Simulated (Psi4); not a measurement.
P2, charge +1, doublet, geometry from GFN2-xTB (a state made from the parent by changing its charge; the spin is typed, not shown lowest).

Input for Psi4:
```
memory 2 GB

molecule mol {
1 2
P    -0.000000   -0.000000   -0.984938
P     0.000000    0.000000    0.984938
}

set {
  basis sto-3g
  reference uks
}

energy('pbe0')
print_variables()
```

Estimate the nuclear repulsion energy that PBE0/STO-3G run with Psi4 returns for this input.

60.4428 Eh

Predict the <S^2> from PBE0/STO-3G.

0.750

What is the computed total energy (PBE0/STO-3G)?

-674.4160 Eh

Give the number of basis functions at the level PBE0/STO-3G.

18

These values belong to the state on which the SCF converged, which isn't shown to be the lowest.
